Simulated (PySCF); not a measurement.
**Shifts of the heteroatoms**

Numbering as in the mapped SMILES `[O:1]=[CH:2][O:3][C:4]1=[CH:5][C:6](=[O:7])[SiH2:8]1`; H(Xn) means a hydrogen on atom n.

- PBE0/pcSseg-1 with gauge-including orbitals
- GFN2-xTB geometry
- run in PySCF
- fast rotation and ring inversion assumed for equivalent nuclei, one computed conformer, gas phase, relativity neglected

Task: What are the 29Si shifts?

Result: 
| atoms | environment | σ (ppm) | δ (ppm) |
| --- | --- | --- | --- |
| Si8 | silicon bonded to 2 C, 2 H, in a 4-membered ring | 375.5 | -28.7 |

Shieldings were converted by a linear fit to measured shifts: 29Si: δ = 279.94 − 0.822σ (rms 8.9 ppm, 72 shifts, 25.8 ppm with the 6 outliers that the fit left out vs TMS, solution or neat liquid). A few per cent of atoms miss by over 2 rms, more outside the fitted compound classes.

On a 600 MHz spectrometer 29Si resonates near 119.2 MHz, so 1 ppm is 119.2 Hz.

Task: Predict the 17O NMR data.

Result: 
```json
{"atoms": "O7", "environment": "carbonyl oxygen", "σ (ppm)": "-412.0", "δ (ppm)": "642.0"}
{"atoms": "O1", "environment": "ester carbonyl oxygen", "σ (ppm)": "-100.0", "δ (ppm)": "357.8"}
{"atoms": "O3", "environment": "ester alkoxy oxygen", "σ (ppm)": "55.0", "δ (ppm)": "216.6"}
```

Shieldings were converted by a linear fit to measured shifts: 17O (scatter 10.7 ppm rms, 12.2 ppm with the 3 outliers that the fit left out vs liquid water, solution or neat liquid). A few per cent of atoms miss by over 2 rms, more outside the fitted compound classes.

On a 300 MHz spectrometer 17O resonates near 40.7 MHz, so 1 ppm is 40.7 Hz.

The PBE0/pcSseg-1 NMR shielding run behind this (12 atoms in its input) took 66 s of wall time on one thread of Intel Xeon at 2.5 GHz, with a peak memory of 0.73 GiB. The host was shared with other jobs, which can slow a run.
